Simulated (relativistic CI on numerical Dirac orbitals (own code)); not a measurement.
# Slater and spin-orbit integrals, Mt⁵³⁺

Method of calculation: Dirac-Coulomb-Breit CI, KLI orbitals optimised for each configuration, model QED, unscaled Slater integrals (own radial code, finite nucleus).

Slater integrals F^k, G^k are unscaled and averaged over j, outside the closed core [Ar] 3d10; ζ comes from projecting the Hamiltonian with its Breit term on Σ l·s of the shell.

- 4s2 4p6 4d10 4f10: F^2(4f,4f) = 433820, F^4(4f,4f) = 284220, F^6(4f,4f) = 208330, ζ(4f) = 78949 cm⁻¹; <r>(4f) = 0.2446, <r^2>(4f) = 0.06806 (bohr units).
- 4s2 4p6 4d9 4f11: ζ(4d) = 373040, F^2(4f,4f) = 433280, F^4(4f,4f) = 283840, F^6(4f,4f) = 208040, F^2(4d,4f) = 381950, F^4(4d,4f) = 247640, G^1(4d,4f) = 385100, G^3(4d,4f) = 266970, G^5(4d,4f) = 196540, ζ(4f) = 78520 cm⁻¹; <r>(4d) = 0.2629, <r^2>(4d) = 0.07925, <r>(4f) = 0.2448, <r^2>(4f) = 0.0682 (bohr units).
- 4s2 4p6 4d8 4f12: F^2(4d,4d) = 378770, F^4(4d,4d) = 257150, ζ(4d) = 372820, F^2(4f,4f) = 432740, F^4(4f,4f) = 283460, F^6(4f,4f) = 207750, F^2(4d,4f) = 381750, F^4(4d,4f) = 247530, G^1(4d,4f) = 385260, G^3(4d,4f) = 266970, G^5(4d,4f) = 196520, ζ(4f) = 78094 cm⁻¹; <r>(4d) = 0.263, <r^2>(4d) = 0.07933, <r>(4f) = 0.2451, <r^2>(4f) = 0.06835 (bohr units).

(1) Give the Racah parameters of the d shell in 4s2 4p6 4d8 4f12.

Averages of the first 10 configurations, taken without configuration mixing, which lowers the lowest level and can move excited configurations by several eV; other configurations of the list can lie among them:

| Configuration | Parity | States | Average energy above the lowest level (eV) |
| --- | --- | --- | --- |
| 4s2 4p6 4d10 4f10 | even | 1001 | 75.5 |
| 4s2 4p6 4d9 4f11 | odd | 3640 | 591.6 |
| 4s2 4p6 4d8 4f12 | even | 4095 | 1111.8 |
| 4s2 4p6 4d10 4f9 5s | odd | 4004 | 564.3 |
| 4s2 4p5 4d10 4f11 | even | 2184 | 1244.3 |
| 4s2 4p6 4d10 4f8 5s2 | even | 3003 | 1070.7 |
| 4s2 4p4 4d10 4f12 | even | 1365 | 2414.5 |
| 4s 4p6 4d10 4f11 | odd | 728 | 1927.8 |
| 4s2 4p5 4d9 4f12 | odd | 5460 | 1760.5 |
| 4p6 4d10 4f12 | even | 91 | 3784.9 |

## Answers

(1) B = F²/49 − 5F⁴/441 = 4814 cm⁻¹ and C = 35F⁴/441 = 20409 cm⁻¹.

Timing: the run behind this took 2.1 s (wall time) on one thread (processor not recorded).
